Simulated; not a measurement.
Reactions of C₂H₅AlO (`[CH3][Al]1[CH2][O]1`).

Gas-phase electronic energies from the program, PBE0-D4/def2-TZVP geometries. CCSD(T)/CBS is the MP2 limit (def2-TZVPP, def2-QZVPP) plus CCSD(T) − MP2 in def2-TZVPP, frozen cores. Elements past krypton have def2 core potentials. For Ge, Te outer-core shells are correlated without core-valence functions, which leaves a few kJ/mol of doubt a bond. Scalar relativity is left out up to krypton. Each species was taken in one conformer, which may not be the lowest.

```csv
reaction,CCSD(T)/CBS(def2) (eV)
`[CH3][Al]1[CH2][O]1` + `F[CH2][GeH2][Cl]` → `[F][Al]1[CH2][O]1` + `C[CH2][GeH2][Cl]`,?
`[CH3][Al]1[CH2][O]1` + `[TeH]B1N[SiH2]1` → `[TeH][Al]1[CH2][O]1` + `CB1N[SiH2]1`,-0.61
`[CH3][Al]1[CH2][O]1` + `C=CC(C)Cl` → `[Cl][Al]1[CH2][O]1` + `C=CC(C)C`,-1.61
`[CH3][Al]1[CH2][O]1` + `C=C([SiH3])BN` → `N[BH][Al]1[CH2][O]1` + `C=C(C)[SiH3]`,0.76
```

(1) Fill in the missing values. (Estimate.)

Largest T1 diagnostic: 0.017, for `N[BH][Al]1[CH2][O]1`.

Answers

(1) The calculation gave: `[CH3][Al]1[CH2][O]1` + `F[CH2][GeH2][Cl]` → `[F][Al]1[CH2][O]1` + `C[CH2][GeH2][Cl]`: -2.43 eV.

Wall-clock times of runs on species here (6 to 15 atoms): PBE0-D4/def2-TZVPP single point (13 runs), 1.5 to 4.6 s each; CCSD(T)/def2-TZVPP single point (13 runs), 20 s to 17 min each. They ran on 2 to 4 threads of various Arm Neoverse and Intel Xeon processors (where recorded). Some hosts were shared with other jobs. The program was a development build.
